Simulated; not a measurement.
The numbers below are computed, except where a source is named.
Isoelectronic series with 56 electrons, all held in the configuration [Xe] 6s2, which need not be the ground one along the series. Level of theory: Dirac Kohn-Sham, PBE, spin-unpolarised, spherical densities, finite nucleus; Fermi nuclear charge, rms radius of each element as measured or else 0.836 A^(1/3) + 0.57 fm (a radial shooting solver on a logarithmic mesh with Libxc functionals). Total energies (hartree) and mean radii <r> (bohr):

ion    E (hartree)   6s1/2   5p3/2
Ba      -8138.9916   4.792   1.948
Pr3+    -9239.5430   3.067   1.588
Sm6+   -10421.2643   2.418   1.359
Tb9+   -11685.7936   2.033   1.196
Er12+  -13034.8958   1.769   1.072
Lu15+  -14470.8260   1.571  0.9735
W18+   -15996.1157   1.416  0.8927
Ir21+  -17613.4569   1.291  0.8250
Hg24+  -19325.9789   1.186  0.7673
Bi27+  -21137.2444   1.097  0.7173
Rn30+  -23050.9557   1.020  0.6736
Ac33+  -25072.3888  0.9532  0.6350
U36+   -27205.4491  0.8939  0.6006

Cost: 13 timed runs behind this took 0.12 to 0.15 s of wall time each (median 0.13 s), on one thread (processor not recorded).
